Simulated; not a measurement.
An input meant for CdC₂N₂⁻, that is Cd(CN)2 with one electron more (charge -1, doublet).

```yaml
crystal:
  periodic: [false, false, false]
  atoms:
    - {symbol: Cd, position_ang: [0.006632, 0.002439, -0.000033]}
    - {symbol: C, position_ang: [0.007320, 0.012718, 2.040948]}
    - {symbol: N, position_ang: [0.001311, 0.016558, 3.207415]}
    - {symbol: C, position_ang: [-0.001204, -0.010250, -2.040981]}
    - {symbol: N, position_ang: [-0.014060, -0.021464, -3.207349]}
basis:
  gaussian: {orbitals: def2-TZVP, final_grid: {core_spheres: 1, valence_spheres: 1, degree: 5}}
total_charge: -1
magnetization: {spin_polarized: true, initial_magnetization: 1}
hamiltonian: {xc: {name: wB97M-V}}
scf: {omitted_lower_state_checks: [starts]}
output: {forces: true}
```

```sh
$ dft run in.yaml --threads 4 --pin off --events-out ev --progress --plain --max-ram 3916MiB
```

Shortened log:

```
Functional definition: wB97M-V
1039 factors; their error is unknown
218 factors; integrals over basis functions are off by at most 3.4e-5 eV
mean field evaluation 1: about -9611.9487 eV, gradient 3.3e1 eV
mean field evaluation 2: about -9608.4613 eV, gradient 4.8e1 eV
mean field evaluation 4: about -9617.4204 eV, gradient 2.6e0 eV
mean field evaluation 8: about -9585.4161 eV, gradient 9.2e1 eV
mean field evaluation 16: about -9590.5136 eV, gradient 1.2e-1 eV
mean field evaluation 32: about -9590.5225 eV, gradient 1.5e-1 eV
mean field -9590.51387143 eV, -352.4448840912 hartree, gradient 6.8e-8 eV, S^2 0.757811; 0 other end points of the search recorded, 0 dependent functions left out
reference -9590.51392300 eV, -352.4448859863 hartree; 24, 23 occupied and 140, 141 virtual orbitals, 1039 factors
Total energy: -9590.51392300 eV, -352.4448859863 hartree
Atom 0 at     0.006632     0.002439    -0.000033 Å, force     0.024521    -0.006572     0.000052 eV/Å
Atom 1 at     0.007320     0.012718     2.040948 Å, force    -0.065538     0.051352    12.915927 eV/Å
Atom 2 at     0.001311     0.016558     3.207415 Å, force     0.043621    -0.071492   -16.792494 eV/Å
Atom 3 at    -0.001204    -0.010250    -2.040981 Å, force    -0.139362    -0.112898   -12.917925 eV/Å
Atom 4 at    -0.014060    -0.021464    -3.207349 Å, force     0.136758     0.139610    16.794440 eV/Å
Dipole moment:     0.002433     0.006029    -0.000044 e Å
Checks for a lower state left out: starts
```

In this input the integration grid is far too coarse. The calculation finished and met its thresholds. The result belongs to that input, not to the species as meant.

In the def2 sets Cd takes a core potential; there is no spin–orbit coupling. The highest occupied level of an anion often lies above zero with these methods, and sets without diffuse functions describe the outer electron poorly.

Time and hardware: the run behind this (5 atoms in its input) took 20 s of wall time on 4 threads of Arm Neoverse V2. The host was shared with other jobs. The program was a development build.
